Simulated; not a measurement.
Polarisabilities and homonuclear dispersion coefficients (atomic units). Method: non-relativistic Kohn-Sham, LB94 model potential, spin-polarised, spherical densities, point nucleus; open shells are filled with parallel spins first (spin-orbit coupling, left out, can overturn this in heavy ions); computed with a radial shooting solver on a logarithmic mesh with Libxc functionals. Response by self-consistent Sternheimer equations with the Hartree and adiabatic LDA kernel. For heavy and open-shell atoms this level of theory can miss by tens of per cent. "Uncoupled" leaves out the induced potential. Quadrupole and octupole values are given only where no p, d or f shell is open. The Sternheimer factor gamma scales a distant field gradient at the nucleus by 1 - gamma.

| species | configuration | alpha1 (bohr^3) | alpha1, uncoupled | alpha2 (bohr^5) | alpha3 (bohr^7) | C6 | C8 | Sternheimer gamma | recommended alpha1 |
|---|---|---|---|---|---|---|---|---|---|
| Pu | [Rn] 5f6 7s2 | 198.1 | 377.2 | - | - | - | - | - | 132 +/- 20 |
| Tm3+ | [Xe] 4f12 | 4.640 | 8.571 | - | - | 24.24 | - | - | - |
| Ar | [Ar] | 11.44 | 17.37 | 55.15 | 569.1 | 66.93 | 1733 | -32.4 | 11.083 +/- 0.007 |
| Cs | [Xe] 6s1 | 285.8 | 350.6 | 13970 | 243200 | 4232 | 732100 | 48.8 | 400.9 +/- 0.7 |
| Cm | [Rn] 5f7 6d1 7s2 | 164.5 | 322.5 | - | - | 2660 | - | - | 144 +/- 25 |

Recommended values: Schwerdtfeger and Nagle, table of static dipole polarisabilities (2023 update), measured or computed.

Beside tabulated values, note that relativity, absent from the non-relativistic runs, is large for the heavy elements.

Timing: 5 timed runs behind this took 0.55 to 6.2 s of wall time each (median 1.7 s), on one thread (processor not recorded).
